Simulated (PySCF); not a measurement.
# Correlation energy of Po³⁺ (polonium, charge +3)

[Xe] 4f14 5d10 6s2 6p1, 2P determinant. Computed with PySCF 2.14 in aug-cc-pwCVTZ-PP with ECP60MDF, with a scalar-relativistic core potential. Frozen: 5s2 5p6 5d10; 3 electrons correlated.

```tsv
level	correlation energy (mhartree)
CCSD	-39.03
(T)	-0.36
CCSD(T)	-39.39
```

Diagnostics: T1 = 0.0052, D1 = 0.0119, largest double amplitude 0.071.

Is a single reference adequate?

Mostly. T1 lies below 0.03, but a double amplitude of this size points to a near-degeneracy that CCSD handles and MP2 describes poorly.
